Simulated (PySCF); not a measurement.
FeO4, SMILES [O]=[Fe](=[O])(=[O])=[O], multiplicity 1. Atoms are numbered in the order given.

```xyz
5

Fe     0.0000     0.0000     0.0000
O     -0.8969     0.8969    -0.8969
O      0.8969     0.8969     0.8969
O      0.8969    -0.8969    -0.8969
O     -0.8969    -0.8969     0.8969
```
Charge 0, spin multiplicity 1.

Geometry optimised at PBE0-D3(BJ)/def2-SVP. The spin state was assumed, not searched.

Computed with CAM-B3LYP/def2-TZVP run with PySCF.

ESP charges are fitted to the potential on shells at 1.4 to 2.0 van der Waals radii. Atomic charges (e):

| atom | meta-Löwdin | IAO | ESP fit | Löwdin | Mulliken |
|---|---|---|---|---|---|
| Fe1 | 1.56 | 1.60 | 0.70 | [?] | 1.26 |
| O2 | -0.39 | -0.40 | -0.18 | [?] | -0.32 |
| O3 | -0.39 | -0.40 | -0.18 | [?] | -0.32 |
| O4 | -0.39 | -0.40 | -0.18 | [?] | -0.32 |
| O5 | -0.39 | -0.40 | -0.18 | [?] | -0.32 |

Task: What belongs in the gaps? (Estimate from the structure and the level; the computed values follow.)

Result: 
- Fe1, Löwdin: 0.30
- O2, Löwdin: -0.07
- O3, Löwdin: -0.07
- O4, Löwdin: -0.07
- O5, Löwdin: -0.07
